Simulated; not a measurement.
Pr(OMe)3 (C3H9O3Pr). The state is a triplet with charge 0. Geometry r2SCAN-D4/def2-SVP.

```
atom   x (Å)   y (Å)   z (Å)
 Pr1  -0.152   0.921  -0.906
  O2  -1.659   1.225   0.523
  C3  -2.511   1.263   1.617
  H4  -3.575   1.178   1.314
  H5  -2.413   2.211   2.186
  H6  -2.311   0.437   2.329
  O7  -0.295  -0.939  -1.866
  C8  -0.258  -2.265  -2.271
  H9  -0.414  -2.365  -3.365
 H10  -1.045  -2.871  -1.777
 H11   0.715  -2.744  -2.039
 O12   1.706   1.017   0.056
 C13   2.806   0.785   0.869
 H14   2.910   1.559   1.656
 H15   3.752   0.784   0.289
 H16   2.745  -0.195   1.386
```

In the def2 sets Pr takes a core potential; there is no spin–orbit coupling. LC-ωPBE has ω = 0.4 bohr⁻¹. With an open 4f shell the SCF may have ended on a state above the lowest.

(1) Estimate the α-spin orbital energies around the gap (eV) with HF/def2-TZVP, PBE-D4/def2-SVP, PBE-D4/def2-TZVP, PBE0-D4/def2-TZVP, LC-ωPBE/def2-TZVP.

Answers

(1) 
```
orbital  HF/def2-TZVP  PBE-D4/def2-SVP  PBE-D4/def2-TZVP  PBE0-D4/def2-TZVP  LC-ωPBE/def2-TZVP
 HOMO−9        -15.35            -9.41             -9.57             -11.18             -13.95
 HOMO−8        -15.33            -9.39             -9.56             -11.16             -13.92
 HOMO−7        -14.24            -5.79             -6.01              -7.50             -10.30
 HOMO−6        -14.19            -5.76             -5.97              -7.45             -10.23
 HOMO−5        -11.19            -5.51             -5.73              -7.23             -10.02
 HOMO−4        -11.15            -5.47             -5.69              -7.22             -10.00
 HOMO−3        -10.88            -5.40             -5.62              -7.12              -9.89
 HOMO−2        -10.83            -5.37             -5.61              -7.04              -9.80
 HOMO−1        -10.73            -3.05             -3.34              -6.61              -9.40
   HOMO        -10.69            -3.04             -3.33              -6.59              -9.37
   LUMO          0.33            -2.52             -2.78              -1.25               0.30
 LUMO+1          2.36            -2.21             -2.50              -0.57               1.60
 LUMO+2          2.37            -2.05             -2.32              -0.32               1.85
 LUMO+3          2.38            -1.68             -1.97              -0.18               1.89
 LUMO+4          3.52            -1.63             -1.93               0.20               2.15
 LUMO+5          4.52            -1.52             -1.64               0.45               2.30
 β HOMO        -10.73            -5.36             -5.60              -7.04              -9.78
 β LUMO          0.36            -1.65             -1.82              -1.12               0.35
```

Run times: 5 timed runs behind this (inputs of 16 atoms) needed 31 s to 3.4 min of wall time each (median 2.3 min), on 4 threads of Intel Xeon at 2.7 GHz. Among them: PBE-D4/def2-SVP single point, 31 s; PBE-D4/def2-TZVP single point, 92 s; LC-wPBE/def2-TZVP single point, 2.3 min; PBE0-D4/def2-TZVP single point, 3.4 min. Launch command: `dft run in.yaml --threads 4 --pin off --events-out ev --progress --plain --max-ram 6963MiB`. The times give a sense of scale, and aren't a controlled comparison. The hosts were shared, and the program was a development build.
